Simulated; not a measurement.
**Abstraction of F: C2H2FI + CH7Si2 → C2H2I + CH7FSi2**

Gas-phase species: C2H2FI `F/C=C/I`, singlet; CH7Si2 `[SiH2]C[SiH3]`, doublet; C2H2I `[H]/[C]=C\I`, doublet; CH7FSi2 `F[SiH2]C[SiH3]`, singlet. A radical takes F: the energy is the difference in strength between the C–F bond broken and the Si–F bond made.

Shapes, held fixed at every level: PBE0-D4/def2-TZVP. Flexible molecules stand in one conformer, not always the lowest. Programs: an electronic-structure code. Electronic energies: no zero-point or thermal term.

```
              level                    kind  ΔE (kJ/mol) core time (sum over the molecules)
      HF/def2-TZVPP            Hartree–Fock       -176.4                                  –
  PBE-D4/def2-TZVPP                     GGA       -119.6                               28 s
B3LYP-D4/def2-TZVPP           global hybrid       -142.7                               43 s
 PBE0-D4/def2-TZVPP           global hybrid       -125.3                               33 s
 wB97M-V/def2-TZVPP  range-separated hybrid       -142.4                              2 min
 wB97X-V/def2-TZVPP  range-separated hybrid       -136.3                               89 s
  B2PLYP/def2-TZVPP           double hybrid       -145.7                               54 s
```

B2PLYP/def2-TZVPP gives ΔE = -145.7 kJ/mol; the levels span -176.4 to -119.6. The median of the levels is -142.4. No measured value is set beside it here. Spin contamination: C2H2I (⟨S²⟩ up to 0.98). Open shells run unrestricted. For atoms past krypton def2 sets carry core potentials with scalar relativity. Outer-core shells of I are correlated, in sets that cover them unevenly. B2PLYP/def2-TZVPP lies outside the range of the other correlated levels here, so it shouldn't be taken on trust. Core time is wall time times threads, on shared x86 and Arm servers, and rough.

Cost: 31 timed runs behind this (inputs of 5 to 11 atoms) took 1.4 to 87 s of wall time each (median 4.1 s), on 2 to 4 threads of Arm Neoverse V2 or Intel Xeon Platinum 8581C (where recorded). Among them: PBE-D4/def2-TZVPP single point (4 runs, 5 to 11 atoms), 1.4 to 2.2 s each; PBE0-D4/def2-TZVP vibrational analysis (3 runs, 5 to 10 atoms), 40 to 81 s each. This isn't a like-for-like benchmark. Some hosts were shared, so the times are rough. The program was a development build.
